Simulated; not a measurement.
The numbers below are computed, except where a source is named.
All-electron atom: Fe III in [Ne] 3s2 3p5 3d6 4s1 (not the ground configuration). Level of theory: Dirac Kohn-Sham, LDA (Slater exchange, Perdew-Wang correlation), spin-unpolarised, spherical densities, finite nucleus; open shells fill j = l - 1/2 first; Fermi nuclear charge, rms radius 3.7377 fm (a radial shooting solver on a logarithmic mesh with Libxc functionals).

Spin-orbit splittings of the eigenvalues, e(l+1/2) - e(l-1/2), with zeta = 2 splitting/(2l+1) and mean radii in bohr:

| shell | occ. | splitting (eV) | zeta (eV) | <r> j=l-1/2 | <r> j=l+1/2 |
|---|---|---|---|---|---|
| 2p | 6 | 12.48 | 8.319 | 0.2335 | 0.2366 |
| 3p | 5 | 1.597 | 1.065 | 0.8392 | 0.8482 |
| 3d | 6 | 0.1778 | 0.07113 | 0.9992 | 1.003 |
| 4p | 0 | 0.1485 | 0.09899 | 2.773 | 2.794 |

Timing: the calculation behind this needed 0.09 s of wall time on one thread (processor not recorded).
